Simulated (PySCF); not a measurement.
Compound: Hf(C5H4SiH3)Cl3, C5H7Cl3HfSi (singlet state).
Bonds: Hf1–C2, Hf1–C4, Hf1–C5, Hf1–C6, Hf1–C7, Hf1–Cl15, Hf1–Cl16, Hf1–Cl17, C2–Si3, C2–C4, C2–C7, C4–C5, C5–C6, C6–C7. Hydrogens: H8, H9, H10 on Si3; H11 on C4; H12 on C5; H13 on C6; H14 on C7.

Computed, not measured: PBE0-D3(BJ)/def2-SVP geometry optimisation, gas phase, def2 core potentials past Kr in PySCF.

Problem. Give the optimised bond lengths and angles.

Solution. 
```
                        bond  length (pm)
                      Hf1–C2        247.8
              Hf1–C4, Hf1–C7        249.0
              Hf1–C5, Hf1–C6        250.6
Hf1–Cl15, Hf1–Cl16, Hf1–Cl17        235.4
                      C2–Si3        188.1
                C2–C4, C2–C7        142.8
     Si3–H8, Si3–H9, Si3–H10        149.1
                C4–C5, C6–C7        141.2
              C4–H11, C7–H14        109.0
                       C5–C6        142.0
              C5–H12, C6–H13        109.0
```

Bonds in one row agree within 1 pm and their mean is given. A selection of angles:
```
        angle  degrees
    C2–Hf1–C4     33.4
    C2–Hf1–C5     55.2
  C2–Hf1–Cl15     96.8
  C2–Hf1–Cl16    142.1
    C4–Hf1–C5     32.8
    C4–Hf1–C6     54.5
    C4–Hf1–C7     54.7
  C4–Hf1–Cl15     85.1
  C4–Hf1–Cl16    118.3
  C4–Hf1–Cl17    130.6
    C5–Hf1–C6     32.9
  C5–Hf1–Cl15    107.5
  C5–Hf1–Cl16     88.8
  C5–Hf1–Cl17    138.9
  C7–Hf1–Cl15    130.2
Cl15–Hf1–Cl16    105.9
   Hf1–C2–Si3    120.0
    Hf1–C2–C4     73.8
    Si3–C2–C4    126.8
     C4–C2–C7    106.5
    Hf1–C4–C2     72.8
    Hf1–C4–C5     74.2
     C2–C4–C5    108.9
    Hf1–C5–C4     73.0
    Hf1–C5–C6     73.4
     C4–C5–C6    107.9
```

Dihedral angles: C4–Hf1–C2–Si3 -124° (anticlinal); C2–Hf1–C5–C4 37° (synclinal); C2–Hf1–C6–C5 78° (synclinal).

The 5 C–Hf bonds span 2.478 Å (Hf1–C2) to 2.508 Å (Hf1–C5), a spread of 0.030 Å. All 3 Cl–Hf bonds measure 2.353 to 2.356 Å. Si3 (silicon bonded to C and 3 H) is tetrahedral (angles from 108.9° to 110.6°). Hf1 (hafnium bonded to 5 C and 3 Cl) has angles from 32.8° to 142.1°.

Point group: Cs (every atom within 0.08 Å of its image). No frequency check. Torsions: Hf1–C2–C4–Hf1 0°, Hf1–C2–C7–Hf1 0°, Hf1–C4–C5–Hf1 0°, Hf1–C5–C6–Hf1 0°, Hf1–C6–C7–Hf1 0°.

Time: 6.5 min; peak memory 1.2 GiB. Hardware: Arm Neoverse V2, one thread, shared host with 32 logical CPUs at a one-minute load of 30. That covers the optimisation of the geometry.
